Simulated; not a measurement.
The atomisation energy (no zero-point term) down a group: B to In

Gas-phase molecules, one atom swapped for its congeners: C2H5BCl2 (ethyldichloroborane) `CCB(Cl)Cl`; C2H5AlCl2 (ethylaluminum dichloride) `C[CH2][Al]([Cl])[Cl]`; C2H5Cl2Ga `C[CH2][Ga]([Cl])[Cl]`; C2H5Cl2In `C[CH2][In]([Cl])[Cl]`. All are singlets with charge 0.

Shapes, held fixed at every level: PBE0-D4/def2-TZVP. Programs: an electronic-structure code. Values in eV.

```tsv
level	C2H5BCl2	C2H5AlCl2	C2H5Cl2Ga	C2H5Cl2In
HF/def2-SVP	31.03	29.62	28.10	26.82
HF/def2-TZVPP	30.44	29.29	27.76	26.64
r2SCAN-D4/def2-TZVPP	40.03	38.30	36.78	35.55
PBE0-D4/def2-TZVPP	40.11	38.17	36.72	35.52
wB97M-V/def2-TZVPP	39.90	38.21	36.57	35.50
CCSD(T)/def2-SVP	38.12	36.25	34.90	33.58
CCSD(T)/def2-TZVPP	38.70	37.16	35.84	34.59
```

At CCSD(T)/def2-TZVPP the atomisation energy falls at every step, from 38.70 to 34.59 eV. Every level shows the same order. For atoms past krypton def2 sets carry core potentials with scalar relativity. Relativity is left out for Ga. Outer-core shells of Ga, In are correlated in most correlated rows, in sets that cover them unevenly. Spin-orbit coupling, which grows down the group, is left out (summed over each molecule's free atoms 0.08, 0.09, 0.15, 0.26 eV). Coupled cluster in double- or triple-zeta sets underbinds by a few per cent against its basis-set limit.

Timing: 20 timed runs behind this (inputs of 10 atoms) took 3.2 s to 5.1 min of wall time each (median 11 s), on 2 to 4 threads of various AMD EPYC, Arm Neoverse and Intel Xeon processors, plus one NVIDIA H100 GPU for 2 of the runs. The hosts and some GPUs were shared, so the times are rough. The program was a development build.
